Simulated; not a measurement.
`C[Si](C)(C)C#Cc1ccc(-c2ccc(-c3ccc(-c4ccc(C#C[Si](C)(C)C)o4)o3)o2)o1`, relaxed as a singlet with RKS PBE-D4/def2-SVP, starting from the GFN2-xTB geometry. Force threshold 0.03 eV/Å.

Single mean-field runs in def2-SVP are fitted with def2-universal-jkfit.

Start:

```xyz
58

C    -0.111  -11.654   -0.519
Si   -1.263  -10.359   -1.312
C    -1.055  -10.327   -3.207
C    -3.073  -10.684   -0.812
C    -0.785   -8.681   -0.673
C    -0.484   -7.578   -0.273
C    -0.123   -6.315    0.214
C     0.604   -5.982    1.335
C     0.674   -4.580    1.358
C    -0.015   -4.140    0.248
C    -0.274   -2.822   -0.242
C    -0.968   -2.408   -1.358
C    -0.910   -1.007   -1.360
C    -0.185   -0.646   -0.245
C     0.183    0.644    0.250
C     0.907    1.007    1.366
C     0.964    2.409    1.361
C     0.271    2.821    0.243
C     0.013    4.139   -0.249
C    -0.674    4.578   -1.361
C    -0.604    5.980   -1.339
C     0.122    6.314   -0.217
C     0.483    7.577    0.270
C     0.785    8.679    0.671
Si    1.266   10.357    1.311
C     0.443   11.680    0.213
C     3.164   10.496    1.219
C     0.640   10.490    3.107
O     0.496    5.192    0.445
O    -0.204    1.748   -0.433
O     0.203   -1.751    0.436
O    -0.498   -5.192   -0.447
H     0.929  -11.456   -0.759
H    -0.343  -12.658   -0.866
H    -0.205  -11.651    0.563
H    -1.676   -9.557   -3.655
H    -1.331  -11.276   -3.658
H    -0.025  -10.118   -3.482
H    -3.734   -9.919   -1.210
H    -3.184  -10.683    0.268
H    -3.424  -11.644   -1.178
H     1.024   -6.670    2.040
H     1.161   -3.963    2.084
H    -1.449   -3.045   -2.072
H    -1.340   -0.338   -2.076
H     1.334    0.339    2.084
H     1.443    3.048    2.073
H    -1.160    3.960   -2.087
H    -1.023    6.668   -2.045
H    -0.638   11.583    0.223
H     0.771   11.593   -0.819
H     0.687   12.684    0.551
H     3.511   10.399    0.195
H     3.515   11.453    1.595
H     3.644    9.716    1.802
H    -0.442   10.396    3.150
H     1.061    9.706    3.729
H     0.905   11.444    3.555
```

Problem. Estimate the energy that the relaxation releases and the steps that it takes.

Solution. 11.8 kcal/mol, in 4 steps; 34 s on 2 threads of AMD EPYC 7R13 on a shared host and a share (18 GiB) of an NVIDIA H100 80GB HBM3. No frequencies were taken in this run, so the end may be a saddle point.

Problem. Does the start keep its bonding?

Solution. By distances, no bond broke or formed. The bond that changes most is C5–C6, from 1.21 to 1.24 Å (atoms count from 1).

Problem. Predict the relaxed structure.

Solution. 
Cartesian coordinates in Å:
```
C -0.1255 -11.6638 -0.5361
Si -1.2709 -10.3800 -1.3190
C -1.0780 -10.3690 -3.1995
C -3.0692 -10.7189 -0.8429
C -0.7911 -8.7119 -0.6789
C -0.4699 -7.5968 -0.2477
C -0.0931 -6.3418 0.2627
C 0.6378 -5.9675 1.3873
C 0.6974 -4.5498 1.3894
C -0.0036 -4.1322 0.2622
C -0.2925 -2.8357 -0.2745
C -0.9912 -2.4116 -1.3986
C -0.9316 -0.9922 -1.3962
C -0.1996 -0.6316 -0.2703
C 0.1971 0.6324 0.2712
C 0.9281 0.9932 1.3977
C 0.9883 2.4126 1.3995
C 0.2910 2.8365 0.2745
C 0.0033 4.1328 -0.2633
C -0.6957 4.5501 -1.3919
C -0.6357 5.9678 -1.3904
C 0.0939 6.3424 -0.2649
C 0.4705 7.5973 0.2459
C 0.7916 8.7122 0.6778
Si 1.2711 10.3794 1.3203
C 0.4533 11.6873 0.2279
C 3.1541 10.5340 1.2474
C 0.6675 10.5283 3.1058
O 0.4832 5.2094 0.4226
O -0.1913 1.7537 -0.4134
O 0.1900 -1.7530 0.4134
O -0.4840 -5.2087 -0.4236
H 0.9339 -11.4621 -0.7934
H -0.3804 -12.6814 -0.8985
H -0.2182 -11.6595 0.5688
H -1.7191 -9.5893 -3.6585
H -1.3712 -11.3507 -3.6266
H -0.0280 -10.1638 -3.4899
H -3.7430 -9.9466 -1.2660
H -3.1957 -10.7172 0.2585
H -3.3947 -11.7080 -1.2277
H 1.0727 -6.6603 2.1151
H 1.1879 -3.8960 2.1172
H -1.4819 -3.0652 -2.1271
H -1.3666 -0.2987 -2.1231
H 1.3619 0.3000 2.1255
H 1.4785 3.0664 2.1281
H -1.1852 3.8960 -2.1201
H -1.0692 6.6604 -2.1191
H -0.6510 11.5915 0.2503
H 0.7861 11.5915 -0.8254
H 0.7180 12.7056 0.5810
H 3.5201 10.4416 0.2050
H 3.4803 11.5181 1.6442
H 3.6400 9.7418 1.8522
H -0.4356 10.4321 3.1615
H 1.1129 9.7363 3.7414
H 0.9524 11.5125 3.5327
```
Bond lengths: 19 × C–C 1.24 to 1.43 Å; 8 × C–O 1.36 to 1.38 Å; 8 × C–Si 1.85 to 1.89 Å; 26 × C–H 1.09 to 1.11 Å.
